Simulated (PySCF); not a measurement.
**Complete the spectrum of C5H9NO**

C5H9NO.
Geometry (GFN2-xTB, Å), atoms numbered from 1 in this order:
```
atom  x, y, z in Å
C1     2.5186    0.6587   -0.1239
C2     1.5137   -0.4765   -0.1577
O3     1.7479   -1.5658   -0.6299
N4     0.3871   -0.1913    0.5464
C5    -0.8071    0.0506    0.2433
C6    -1.3024    0.2130   -1.1625
C7    -1.8153    0.2274    1.3321
H8     2.0551    1.5863   -0.4522
H9     2.8673    0.7907    0.8979
H10    3.3610    0.4114   -0.7635
H11   -2.1423   -0.4573   -1.3343
H12   -1.6517    1.2327   -1.3200
H13   -0.5158   -0.0126   -1.8782
H14   -2.2716    1.2135    1.2650
H15   -2.6049   -0.5136    1.2220
H16   -1.3470    0.1092    2.3041
```

Level of theory: PySCF 2.14.0, density-fitted response routines, TDDFT PBE0/def2-SVPD, vertical, gas phase, core orbitals frozen in the response.

Lowest singlets, with some entries withheld (?).

```
state  λ (nm)       f  main configurations (H = HOMO, L = LUMO)
   S1   262.9  0.0028                                 H→L (92%)
   S2       ?       ?                                         ?
   S3   207.4   0.024    H-1→L (66%), H→L+1 (14%), H-1→L+1 (8%)
   S4   190.3   0.020                  H→L+2 (64%), H→L+1 (26%)
   S5   178.2   0.128                H-1→L+1 (67%), H→L+2 (16%)
   S6       ?       ?                                         ?
```

Q: What stands in place of each question mark?

A: 
- S2: λ = 235.4 nm; f = 0.0039; H→L+1 (52%), H-1→L (25%), H→L+2 (14%)
- S6: λ = 169.6 nm; f = 0.055; H→L+3 (58%), H-1→L+2 (25%)

Q: How far apart are S2 and S6, in eV and cm⁻¹?

A: 7.309 − 5.267 = 2.042 eV, or about 16470 cm⁻¹.

Q: What is the mean static polarisability from the same response equations?

A: 73.4 au (10.88 Å³), with principal values 60.4, 65.9 and 94.0 au.

Q: Where do the lowest triplets lie (Tamm–Dancoff)?

A: T1 4.21 eV, H→L (80%), H-1→L (8%); T2 4.65 eV, H→L+1 (48%), H-1→L (30%), H→L+2 (15%). E(S1) − E(T1) = +0.51 eV.

One conformer stands for the species.

Run time: the TDDFT PBE0/def2-SVPD run behind this (16 atoms in its input) took 29 s of wall time on one thread of Arm Neoverse V2, with a peak memory of 0.86 GiB. The host was shared with other jobs.
